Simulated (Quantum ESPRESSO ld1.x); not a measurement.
All-electron atom: Po in [Hg] 6p3.75 7p0.25 (fractional occupations, a model configuration).

Calculated with ld1.x of Quantum ESPRESSO 7.5: scalar-relativistic Kohn-Sham, LDA (Slater exchange, Perdew-Wang correlation), spin-polarised, spherical densities, point nucleus; open shells are filled with parallel spins first.

Energy parts (Ry):
part                       energy
total                  -44361.942
kinetic                 50511.570
electron-nucleus      -111059.170
Hartree                 16967.895
exchange-correlation     -782.237

Orbitals (lengths in bohr, moments of r in powers of bohr):
| orbital | occ. | eigenvalue (Ry) | <1/r> | <r> |
|---|---|---|---|---|
| 1s up | 1 | -6851.51 | 105.3 | 0.01554 |
| 1s down | 1 | -6851.51 | 105.3 | 0.01554 |
| 2s up | 1 | -1236.74 | 24.74 | 0.06539 |
| 2s down | 1 | -1236.74 | 24.74 | 0.06539 |
| 2p up | 3 | -1055.07 | 21.53 | 0.05969 |
| 2p down | 3 | -1055.07 | 21.53 | 0.05969 |
| 3s up | 1 | -300.205 | 9.161 | 0.1688 |
| 3s down | 1 | -300.203 | 9.161 | 0.1688 |
| 3p up | 3 | -248.509 | 8.237 | 0.1712 |
| 3p down | 3 | -248.508 | 8.237 | 0.1712 |
| 3d up | 5 | -197.390 | 7.717 | 0.1552 |
| 3d down | 5 | -197.388 | 7.717 | 0.1552 |
| 4s up | 1 | -69.8345 | 3.960 | 0.3703 |
| 4s down | 1 | -69.8319 | 3.960 | 0.3703 |
| 4p up | 3 | -52.9015 | 3.545 | 0.3957 |
| 4p down | 3 | -52.8986 | 3.545 | 0.3957 |
| 4d up | 5 | -33.8157 | 3.192 | 0.4145 |
| 4d down | 5 | -33.8126 | 3.192 | 0.4145 |
| 4f up | 7 | -12.8485 | 2.814 | 0.4291 |
| 4f down | 7 | -12.8451 | 2.814 | 0.4290 |
| 5s up | 1 | -12.7510 | 1.698 | 0.8084 |
| 5s down | 1 | -12.7437 | 1.698 | 0.8084 |
| 5p up | 3 | -7.91141 | 1.457 | 0.9206 |
| 5p down | 3 | -7.90303 | 1.457 | 0.9201 |
| 5d up | 5 | -2.55569 | 1.116 | 1.178 |
| 5d down | 5 | -2.53591 | 1.121 | 1.172 |
| 6s up | 1 | -1.38948 | 0.6289 | 2.045 |
| 6s down | 1 | -1.31355 | 0.6343 | 2.034 |
| 6p up | 3 | -0.54423 | 0.4623 | 2.743 |
| 6p down | 0.75 | -0.46114 | 0.4575 | 2.790 |
| 7s up | 0 | -0.10868 | 0.1868 | 6.819 |
| 7s down | 0 | -0.08921 | 0.1709 | 7.405 |
| 7p up | 0.25 | -0.03978 | 0.09836 | 12.30 |
| 7p down | 0 | -0.03246 | 0.09147 | 13.18 |
| 6d up | 0 | -0.01591 | 0.08751 | 14.50 |
| 6d down | 0 | -0.00994 | 0.07072 | 17.00 |

The highest occupied level is 7p up at -0.541 eV. The configuration is held as typed, so some empty levels lie below it. The density falls to 0.001 e/bohr^3 at r = 4.63 bohr. Summed over all electrons, <r^2> = 115.1 bohr^2, which gives a Langevin (diamagnetic) susceptibility term of -91.2 x 10^-6 cm^3/mol. Spin moment in Bohr magnetons: 2.5.

Timing: the run behind this took 1 s (wall time) on one thread (processor not recorded).
